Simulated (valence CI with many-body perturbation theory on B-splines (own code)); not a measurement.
**Energy levels of Bh XXVI**

Calculated by valence CI with perturbative core correlation (CI+MBPT): four valence electrons over a frozen Dirac-Fock core [Xe] 4f14 5d10, a basis of 7 s, 7 p, 7 d, 7 f, 4 g, 2 h functions for each j, with the one-electron correlation potential Σ1, the two-electron term Σ2, the three-electron term Σ3, Breit, model QED; selected CI, second order for the rest, scaled by the run's own slope (own B-spline code, finite nucleus).

No measured spectrum was set against this ion. As an estimate, terms of the open shell hold to a few per cent of their energy, and close levels can change places; configurations with another count of f electrons can be misplaced by thousands of cm⁻¹. The start configuration was taken from a lighter ion of the sequence.

Levels 91 to 135 of 193, with energies above the lowest level, (5f5/2^2 6s^2) J=4. "Leading %" is the weight of the configuration and term that name the level; weights of strongly mixed levels are sums over their largest components and can fall short. In the jj column 3d3/2^4 stands for four electrons in 3d with j = 3/2. Lifetimes count E1, E2, E3, M1 and M2 decay at the calculated energies, and are blank where another channel may lead or the interval is too uncertain; long ones can be off by a factor of two.

| No. | Configuration | Term | J | E (cm⁻¹) | Leading % | Second component | Lifetime | g | Leading jj |
| --- | --- | --- | --- | --- | --- | --- | --- | --- | --- |
| 91 | 5f4 | 5I | 7 | 160550 | 53 | 38 % 5f4 3L | 59.5 μs | 1.047 | 5f5/2^2 5f7/2^2 (82 %) |
| 92 | 5f3.6s | 3F° | 2 | 162010 | 43 | 41 % 5f3.6s 3D° | 1.92 μs | 0.880 | 5f5/2 5f7/2^2 6s (91 %) |
| 93 | 5f4 | 5G | 4 | 162240 | 27 | 18 % 5f4 3F | 4.03 μs | 1.132 | 5f5/2^3 5f7/2 (67 %) |
| 94 | 5f4 | 3M | 8 | 165550 | 39 | 36 % 5f4 5I | 38.5 μs | 1.074 | 5f5/2^2 5f7/2^2 (87 %) |
| 95 | 5f4 | 3H | 4 | 167560 | 30 | 24 % 5f4 5G | 7.19 μs | 1.007 | 5f5/2^2 5f7/2^2 (91 %) |
| 96 | 5f2.6s2 | 1S | 0 | 167670 | 75 | 21 % 5f2.6s2 3P | 11.3 μs |  | 5f7/2^2 6s^2 (92 %) |
| 97 | 5f3.6s | 3G° | 5 | 167930 | 74 | 8 % 5f3.6s 5F° | 3.57 μs | 1.188 | 5f5/2 5f7/2^2 6s (55 %) |
| 98 | 5f3.6s | 3G° | 4 | 168350 | 49 | 34 % 5f3.6s 3F° | 2.68 μs | 1.140 | 5f5/2 5f7/2^2 6s (58 %) |
| 99 | 5f4 | 5F | 2 | 168430 | 29 | 18 % 5f4 5D | 3.38 μs | 1.215 | 5f5/2^2 5f7/2^2 (73 %) |
| 100 | 5f4 | 5G | 5 | 168600 | 38 | 23 % 5f4 3G | 5.00 μs | 1.183 | 5f5/2^2 5f7/2^2 (50 %) |
| 101 | 5f4 | 3H | 6 | 169160 | 34 | 21 % 5f4 5G | 2.96 μs | 1.103 | 5f5/2^3 5f7/2 (78 %) |
| 102 | 5f4 | 3G | 3 | 170160 | 29 | 28 % 5f4 5G | 3.18 μs | 1.035 | 5f5/2^2 5f7/2^2 (77 %) |
| 103 | 5f3.6s | 3K° | 8 | 170510 | 48 | 34 % 5f3.6s 1L° | 229 μs | 1.097 | 5f7/2^3 6s (67 %) |
| 104 | 5f4 | 3I | 5 | 171010 | 28 | 24 % 5f4 5F | 6.62 μs | 1.071 | 5f5/2^2 5f7/2^2 (76 %) |
| 105 | 5f4 | 1D | 2 | 171310 | 25 | 23 % 5f4 3F | 3.61 μs | 1.103 | 5f5/2^2 5f7/2^2 (79 %) |
| 106 | 5f4 | 3G | 3 | 172070 | 26 | 24 % 5f4 5D | 1.99 μs | 1.133 | 5f5/2^2 5f7/2^2 (64 %) |
| 107 | 5f3.6s | 3G° | 3 | 173950 | 45 | 22 % 5f3.6s 3D° | 1.66 μs | 0.993 | 5f5/2 5f7/2^2 6s (75 %) |
| 108 | 5f4 | 3P | 1 | 174730 | 62 | 22 % 5f4 5F | 3.01 μs | 1.023 | 5f5/2^2 5f7/2^2 (95 %) |
| 109 | 5f3.6s | 3F° | 4 | 175840 | 52 | 33 % 5f3.6s 3G° | 2.41 μs | 1.151 | 5f5/2 5f7/2^2 6s (79 %) |
| 110 | 5f4 | 5D | 2 | 179060 | 27 | 23 % 5f4 1D | 4.70 μs | 1.258 | 5f5/2^2 5f7/2^2 (67 %) |
| 111 | 5f4 | 3M | 9 | 179060 | 71 | 29 % 5f4 3L | 91.8 μs | 1.038 | 5f5/2^2 5f7/2^2 (100 %) |
| 112 | 5f4 | 3L | 8 | 179960 | 64 | 32 % 5f4 1L | 15.8 μs | 1.013 | 5f5/2^2 5f7/2^2 (96 %) |
| 113 | 5f4 | 3F | 4 | 180130 | 47 | 14 % 5f4 5F | 8.41 μs | 1.193 | 5f5/2^2 5f7/2^2 (91 %) |
| 114 | 5f3.6s | 3I° | 7 | 180210 | 35 | 34 % 5f3.6s 1K° | 17.0 μs | 1.043 | 5f7/2^3 6s (92 %) |
| 115 | 5f3.6s | 1G° | 4 | 180750 | 53 | 26 % 5f3.6s 3F° | 3.29 μs | 1.089 | 5f5/2 5f7/2^2 6s (60 %) |
| 116 | 5f4 | 3P | 0 | 181670 | 90 | 9 % 5f4 5D | 7.58 μs |  | 5f5/2^2 5f7/2^2 (97 %) |
| 117 | 5f4 | 3H | 5 | 181970 | 49 | 15 % 5f4 3I | 4.50 μs | 1.057 | 5f5/2^2 5f7/2^2 (83 %) |
| 118 | 5f3.6s | 3G° | 5 | 182840 | 55 | 18 % 5f3.6s 1H° | 5.04 μs | 1.151 | 5f7/2^3 6s (56 %) |
| 119 | 5f4 | 3F | 2 | 183390 | 40 | 24 % 5f4 5G | 972 ns | 0.779 | 5f5/2^2 5f7/2^2 (92 %) |
| 120 | 5f4 | 3I | 6 | 184420 | 55 | 28 % 5f4 3H | 5.32 μs | 1.042 | 5f5/2^2 5f7/2^2 (94 %) |
| 121 | 5f3.6s | 1F° | 3 | 184580 | 42 | 22 % 5f3.6s 3F° | 406 ns | 1.013 | 5f5/2 5f7/2^2 6s (80 %) |
| 122 | 5f3.6s | 3H° | 6 | 187010 | 53 | 20 % 5f3.6s 5G° | 5.98 μs | 1.157 | 5f7/2^3 6s (86 %) |
| 123 | 5f4 | 3I | 7 | 189190 | 45 | 31 % 5f4 1K | 8.44 μs | 1.056 | 5f5/2^2 5f7/2^2 (92 %) |
| 124 | 5f4 | 3F | 3 | 189510 | 38 | 35 % 5f4 3D | 2.67 μs | 1.115 | 5f5/2^2 5f7/2^2 (74 %) |
| 125 | 5f3.6s | 3P° | 2 | 190720 | 31 | 27 % 5f3.6s 1D° | 4.56 μs | 1.240 | 5f7/2^3 6s (93 %) |
| 126 | 5f3.6s | 1G° | 4 | 191110 | 46 | 19 % 5f3.6s 3F° | 2.34 μs | 1.032 | 5f7/2^3 6s (65 %) |
| 127 | 5f4 | 3H | 6 | 191800 | 38 | 30 % 5f4 1I | 5.96 μs | 1.062 | 5f5/2^2 5f7/2^2 (75 %) |
| 128 | 5f4 | 3H | 4 | 192750 | 29 | 25 % 5f4 3G | 2.82 μs | 1.000 | 5f5/2^2 5f7/2^2 (59 %) |
| 129 | 5f3.6s | 3D° | 1 | 194330 | 42 | 34 % 5f3.6s 1P° | 3.92 μs | 0.935 | 5f7/2^3 6s (95 %) |
| 130 | 5f4 | 3M | 10 | 195680 | 56 | 43 % 5f4 1N | 313 μs | 1.054 | 5f5/2^2 5f7/2^2 (92 %) |
| 131 | 5f3.6s | 3D° | 3 | 196220 | 55 | 17 % 5f3.6s 3F° | 1.69 μs | 1.223 | 5f7/2^3 6s (57 %) |
| 132 | 5f4 | 3H | 4 | 196320 | 40 | 24 % 5f4 3F | 1.29 μs | 1.097 | 5f5/2^2 5f7/2^2 (94 %) |
| 133 | 5f4 | 3K | 6 | 198230 | 38 | 38 % 5f4 5G | 1.43 μs | 1.086 | 5f5/2^2 5f7/2^2 (83 %) |
| 134 | 5f3.6s | 3G° | 5 | 198500 | 37 | 35 % 5f3.6s 1H° | 1.72 μs | 1.066 | 5f7/2^3 6s (91 %) |
| 135 | 5f4 | 3I | 5 | 201900 | 29 | 25 % 5f4 3H | 1.18 μs | 1.074 | 5f5/2^2 5f7/2^2 (58 %) |

Where two levels of one J and parity lie close, their mixing, g and order are uncertain.

Cost: the run behind this took 8.8 min of wall time on one thread of Intel Xeon at 2.3 GHz. The host was shared with other jobs.
